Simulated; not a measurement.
Task: Isoelectronic series with 49 electrons, each ion in its NIST ground configuration. Method: Dirac Kohn-Sham, PBE, spin-unpolarised, spherical densities, finite nucleus; open shells fill j = l - 1/2 first; Fermi nuclear charge, rms radius of each element as measured or else 0.836 A^(1/3) + 0.57 fm; computed with a radial shooting solver on a logarithmic mesh with Libxc functionals. Total energies (hartree) and orbital eigenvalues (hartree):

| ion | configuration | E (hartree) | 4d5/2 | 4d3/2 | 4p3/2 |
|---|---|---|---|---|---|
| In | [Kr] 4d10 5s2 5p1 | -5883.07948 | -0.66550 | -0.69707 | -2.78795 |
| La8+ | [Kr] 4d10 5s2 5p1 | -8481.7802 | -7.52032 | -7.63247 | -10.92753 |
| Ta24+ | [Kr] 4d10 4f3 | -15377.8634 | -32.99011 | -33.51982 | -39.29981 |
| Tl32+ | [Kr] 4d10 4f3 | -19755.3357 | -52.30369 | -53.27009 | -60.36461 |
| Ac40+ | [Kr] 4d10 4f3 | -24829.3202 | -75.71031 | -77.33692 | -85.78138 |
| Bk48+ | [Kr] 4d10 4f3 | -30687.5462 | -103.2047 | -105.7835 | -115.6190 |

Estimate the row of Tb16+ ([Kr] 4d10 4f3).

Result: E (hartree) -11634.3302; 4d5/2 -17.80993; 4d3/2 -18.06880; 4p3/2 -22.56609.

Run times: 7 timed runs behind this needed 0.08 to 0.09 s of wall time each (median 0.08 s), on one thread (processor not recorded).
